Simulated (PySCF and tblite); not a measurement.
Results of a calculation; reference values are marked as such.
Stationary points of C7H5NO at GFN2-xTB, in Å:

Structure A

```
 1 C     3.003   -0.129    0.085
 2 C     1.947    0.440    0.055
 3 C     0.678    1.048    0.032
 4 N     0.499    2.333   -0.161
 5 O    -0.827    2.566   -0.122
 6 C    -1.473    1.413    0.098
 7 C    -0.583    0.387    0.209
 8 C    -0.809   -1.039    0.450
 9 C    -0.958   -1.923   -0.520
10 H     3.937   -0.604    0.106
11 H    -2.542    1.450    0.152
12 H    -0.827   -1.341    1.490
13 H    -1.111   -2.968   -0.315
14 H    -0.933   -1.634   -1.558
```

Structure B

```
 1 C     2.843   -0.227   -0.498
 2 C     1.798    0.324   -0.285
 3 C     0.583    0.988   -0.034
 4 N     0.536    2.296    0.065
 5 O    -0.744    2.642    0.308
 6 C    -1.495    1.541    0.358
 7 C    -0.727    0.424    0.149
 8 C    -1.178   -0.948    0.129
 9 C    -0.404   -2.005   -0.078
10 H     3.751   -0.718   -0.685
11 H    -2.543    1.667    0.547
12 H    -2.240   -1.070    0.301
13 H    -0.809   -3.002   -0.079
14 H     0.654   -1.908   -0.252
```

Structure C

```
 1 C     3.171    0.109    0.542
 2 C     2.087    0.587    0.347
 3 C     0.788    1.075    0.116
 4 N     0.505    2.353    0.046
 5 O    -0.820    2.458   -0.184
 6 C    -1.359    1.238   -0.257
 7 C    -0.395    0.281   -0.075
 8 C    -0.470   -1.161   -0.063
 9 C    -1.583   -1.860   -0.242
10 H     4.129   -0.281    0.714
11 H    -2.414    1.184   -0.438
12 H     0.475   -1.660    0.110
13 H    -1.580   -2.936   -0.221
14 H    -2.534   -1.385   -0.416
```

The path came from a restrained scan, a climbing-image band and a saddle search at GFN2-xTB; energies are PBE0/pcSseg-1 + D3(BJ)//GFN2-xTB, thermal terms GFN2-xTB.

Task: Which structure is a saddle point, and along which motion?

Result: A: one imaginary mode (98i cm⁻¹ at GFN2-xTB, mostly on C9, H14, H12), along the rotation about the C7–C8 bond (torsion C3–C7–C8–C9 from 180° to 360°, rising).

Task: Give their symmetry and energies above the lowest.

Result: A C1, 3.8 kcal/mol; B Cs, 0.0 kcal/mol; C Cs, 0.5 kcal/mol.

Time and hardware: the calculation behind this (14 atoms in its input) took 59 s of wall time on one thread of Arm Neoverse V2, with a peak memory of 0.89 GiB. The host was shared with other jobs.
